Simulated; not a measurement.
C16H30CoN2O4⁺, that is Co(tmeda)(acac)2 with one electron fewer. Charge 1, multiplicity 5. Geometry PBE-D4/def2-SVP, that of the neutral quartet; atoms count from 1.

```xyz
53

Co   -0.080    0.165    0.042
N    -0.191    1.589    1.764
C    -1.078    1.031    2.791
C     1.149    1.809    2.323
C    -0.736    2.817    1.162
C    -1.859    2.518    0.172
N    -1.399    1.678   -0.946
C    -0.609    2.437   -1.923
C    -2.520    1.008   -1.618
H    -1.181    1.727    3.660
H    -0.661    0.070    3.145
H    -2.076    0.815    2.369
H     1.128    2.538    3.169
H     1.820    2.168    1.522
H     1.546    0.840    2.683
H     0.097    3.330    0.642
H    -1.108    3.524    1.945
H    -2.299    3.479   -0.194
H    -2.676    1.970    0.684
H    -1.228    3.223   -2.422
H    -0.221    1.742   -2.691
H     0.265    2.906   -1.438
H    -3.211    1.743   -2.098
H    -2.113    0.327   -2.389
H    -3.066    0.392   -0.881
O     1.017   -1.157    1.131
C     0.661   -2.361    1.357
C     1.764   -3.298    1.812
C    -0.659   -2.862    1.221
C    -1.789   -2.089    0.862
C    -3.151   -2.756    0.805
O    -1.774   -0.840    0.583
H     1.407   -4.323    2.027
H     2.546   -3.342    1.026
H     2.253   -2.884    2.718
H    -0.825   -3.924    1.450
H    -3.134   -3.811    1.137
H    -3.531   -2.715   -0.237
H    -3.870   -2.187    1.429
O     1.647    1.101   -0.517
C     2.540    0.547   -1.249
C     3.914    1.187   -1.202
C     2.334   -0.579   -2.082
C     1.094   -1.247   -2.258
C     1.010   -2.404   -3.235
O     0.009   -0.951   -1.655
H     4.632    0.733   -1.911
H     3.827    2.273   -1.416
H     4.322    1.098   -0.173
H     3.191   -0.938   -2.668
H     1.963   -2.605   -3.758
H     0.218   -2.200   -3.985
H     0.695   -3.316   -2.686
```

Single mean-field runs in def2-TZVP are fitted with def2-universal-jkfit.

Problem. Estimate the Mulliken populations of the heavy atoms from the PBE0/def2-TZVP orbitals of the program.

Solution. 
```json
{"atom": "Co1", "charge (e)": "0.67", "spin (α − β)": "3.08", "d electrons": "7.06"}
{"atom": "N2", "charge (e)": "-0.03", "spin (α − β)": "0.09", "d electrons": "–"}
{"atom": "C3", "charge (e)": "-0.34", "spin (α − β)": "0.00", "d electrons": "–"}
{"atom": "C4", "charge (e)": "-0.31", "spin (α − β)": "0.00", "d electrons": "–"}
{"atom": "C5", "charge (e)": "-0.23", "spin (α − β)": "0.00", "d electrons": "–"}
{"atom": "C6", "charge (e)": "-0.23", "spin (α − β)": "0.00", "d electrons": "–"}
{"atom": "N7", "charge (e)": "-0.03", "spin (α − β)": "0.09", "d electrons": "–"}
{"atom": "C8", "charge (e)": "-0.34", "spin (α − β)": "0.00", "d electrons": "–"}
{"atom": "C9", "charge (e)": "-0.31", "spin (α − β)": "0.00", "d electrons": "–"}
{"atom": "O26", "charge (e)": "-0.42", "spin (α − β)": "0.15", "d electrons": "–"}
{"atom": "C27", "charge (e)": "0.40", "spin (α − β)": "-0.03", "d electrons": "–"}
{"atom": "C28", "charge (e)": "-0.39", "spin (α − β)": "0.01", "d electrons": "–"}
{"atom": "C29", "charge (e)": "-0.44", "spin (α − β)": "0.08", "d electrons": "–"}
{"atom": "C30", "charge (e)": "0.42", "spin (α − β)": "-0.02", "d electrons": "–"}
{"atom": "C31", "charge (e)": "-0.41", "spin (α − β)": "0.01", "d electrons": "–"}
{"atom": "O32", "charge (e)": "-0.45", "spin (α − β)": "0.15", "d electrons": "–"}
{"atom": "O40", "charge (e)": "-0.45", "spin (α − β)": "0.15", "d electrons": "–"}
{"atom": "C41", "charge (e)": "0.42", "spin (α − β)": "-0.02", "d electrons": "–"}
{"atom": "C42", "charge (e)": "-0.41", "spin (α − β)": "0.01", "d electrons": "–"}
{"atom": "C43", "charge (e)": "-0.44", "spin (α − β)": "0.08", "d electrons": "–"}
{"atom": "C44", "charge (e)": "0.40", "spin (α − β)": "-0.03", "d electrons": "–"}
{"atom": "C45", "charge (e)": "-0.39", "spin (α − β)": "0.01", "d electrons": "–"}
{"atom": "O46", "charge (e)": "-0.42", "spin (α − β)": "0.15", "d electrons": "–"}
```
Mulliken values depend strongly on the basis.

Problem. Where does the spin sit?

Solution. Summed by element: Co 3.08, N 0.19, C 0.11, H 0.03, O 0.59, of 4 unpaired in all. Largest on single atoms: Co1 3.08, O40 0.15, O32 0.15.

Problem. And the Mayer bond orders between heavy atoms (over 0.3)?

Solution. Co1–N2 0.47 (2.24 Å); Co1–N7 0.47 (2.24 Å); Co1–O26 0.51 (2.03 Å); Co1–O32 0.54 (2.04 Å); Co1–O40 0.54 (2.04 Å); Co1–O46 0.51 (2.03 Å); N2–C3 0.93 (1.47 Å); N2–C4 0.94 (1.47 Å); N2–C5 0.93 (1.47 Å); C5–C6 1.02 (1.53 Å); C6–N7 0.93 (1.47 Å); N7–C8 0.93 (1.47 Å); N7–C9 0.94 (1.47 Å); O26–C27 1.42 (1.28 Å); C27–C28 0.97 (1.52 Å); C27–C29 1.35 (1.42 Å); C29–C30 1.37 (1.42 Å); C30–C31 0.97 (1.52 Å); C30–O32 1.36 (1.28 Å); O40–C41 1.36 (1.28 Å); C41–C42 0.97 (1.52 Å); C41–C43 1.37 (1.42 Å); C43–C44 1.35 (1.42 Å); C44–C45 0.97 (1.52 Å); C44–O46 1.42 (1.28 Å).
